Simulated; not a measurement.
Ra4+, configuration [Hg] 6p4. Method: scalar-relativistic Kohn-Sham, revPBE, spin-polarised, spherical densities, point nucleus; open shells are filled with parallel spins first (spin-orbit coupling, left out, can overturn this in heavy ions); computed with a radial shooting solver on a logarithmic mesh with Libxc functionals.

Local quantities along the radius. ELF = 1/(1 + alpha^2) is the electron localisation function; alpha = (tau - tau_W)/tau_unif compares the Pauli kinetic energy density with that of the uniform gas (summed over spins); r v_xc is r times the local exchange-correlation potential of spin up (hartree bohr); -r V(r) is the screened charge that the Kohn-Sham potential of spin up presents (atomic units); 4 pi r^2 rho is in e/bohr. tau is taken from the large components.

| r (bohr) | ELF | alpha | r v_xc | -r V(r) | 4 pi r^2 rho |
|---|---|---|---|---|---|
| 0.0008971 | 1.000 | 0.02055 | -0.1553 | 87.52 | 15.28 |
| 0.001216 | 0.999 | 0.02317 | -0.1758 | 87.32 | 22.98 |
| 0.001648 | 0.999 | 0.02716 | -0.2045 | 87.05 | 33.87 |
| 0.002233 | 0.999 | 0.03345 | -0.2415 | 86.69 | 48.55 |
| 0.003027 | 0.998 | 0.04391 | -0.2865 | 86.20 | 67.06 |
| 0.004102 | 0.996 | 0.06258 | -0.3380 | 85.56 | 88.11 |
| 0.005559 | 0.990 | 0.09900 | -0.3928 | 84.71 | 108.3 |
| 0.007534 | 0.969 | 0.1777 | -0.4451 | 83.61 | 122.3 |
| 0.01021 | 0.883 | 0.3635 | -0.4870 | 82.18 | 124.9 |
| 0.01384 | 0.618 | 0.7863 | -0.5126 | 80.35 | 116.9 |
| 0.01875 | 0.355 | 1.347 | -0.5317 | 78.03 | 110.5 |
| 0.02542 | 0.403 | 1.216 | -0.6128 | 75.16 | 123.5 |
| 0.03445 | 0.658 | 0.7203 | -0.7684 | 71.67 | 155.0 |
| 0.04669 | 0.736 | 0.5988 | -0.8818 | 67.42 | 170.3 |
| 0.06327 | 0.505 | 0.9905 | -0.8984 | 62.36 | 147.9 |
| 0.08644 | 0.369 | 1.308 | -0.9418 | 56.37 | 136.3 |
| 0.1171 | 0.653 | 0.7286 | -1.175 | 49.93 | 160.8 |
| 0.1588 | 0.629 | 0.7682 | -1.229 | 42.92 | 139.6 |
| 0.2152 | 0.297 | 1.540 | -1.119 | 35.58 | 96.82 |
| 0.2916 | 0.625 | 0.7748 | -1.417 | 28.45 | 112.0 |
| 0.3952 | 0.672 | 0.6994 | -1.477 | 21.87 | 92.59 |
| 0.5356 | 0.329 | 1.429 | -1.220 | 16.41 | 45.58 |
| 0.7259 | 0.563 | 0.8815 | -1.307 | 12.25 | 33.38 |
| 0.9838 | 0.604 | 0.8104 | -1.267 | 9.022 | 22.11 |
| 1.333 | 0.375 | 1.291 | -1.088 | 6.840 | 10.44 |
| 1.807 | 0.606 | 0.8068 | -1.111 | 5.715 | 5.516 |
| 2.449 | 0.671 | 0.7008 | -0.8581 | 4.977 | 1.979 |
| 3.319 | 0.228 | 1.841 | -0.5372 | 4.547 | 0.2842 |
| 4.498 | 0.007 | 12.22 | -0.3762 | 4.376 | 0.01219 |

On this mesh the ELF has minima near r = 0.022, 0.074, 0.22, 0.54, 1.3 bohr, which separate the shells, and maxima near 0.047 (0.74), 0.14 (0.71), 0.34 (0.72), 0.85 (0.66), 2.1 (0.70).

Timing: the run behind this took 0.41 s of wall time on one thread (processor not recorded).
